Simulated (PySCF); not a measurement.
## Cm²⁺ (curium, charge +2) across methods

[Rn] 5f8, high-spin 7F determinant. Computed with PySCF 2.14 in cc-pVDZ-X2C (9s8p6d4f1g, 100 functions), with the spin-free X2C one-electron Hamiltonian (Gaussian nucleus).

| method | E (hartree) | mean ε 6p β (eV) | mean ε 5f α (eV) | mean ε 5f β (eV) | Σ⟨r²⟩ (bohr²) | ⟨S²⟩ |
| --- | --- | --- | --- | --- | --- | --- |
| r2SCAN | -31226.82 | -36.259 | -18.026 | -14.635 | 55.10 | 12.006 |
| PBE | -31227.85 | -35.845 | -17.916 | -14.660 | 55.35 | 12.004 |
| UHF | -31218.27420 | -40.851 | -24.990 | -19.704 | 54.76 | 12.012 |
| PBE0 | -31226.95 | -37.436 | -19.882 | -16.211 | 55.06 | 12.005 |

Task: Estimate the same row for LDA.

Result: E (hartree) = -31209.81; mean ε 6p β (eV) = -36.255; mean ε 5f α (eV) = -18.074; mean ε 5f β (eV) = -14.693; Σ⟨r²⟩ (bohr²) = 55.37; ⟨S²⟩ = 12.003.

Spin-orbit coupling, absent here, splits the open shell strongly.
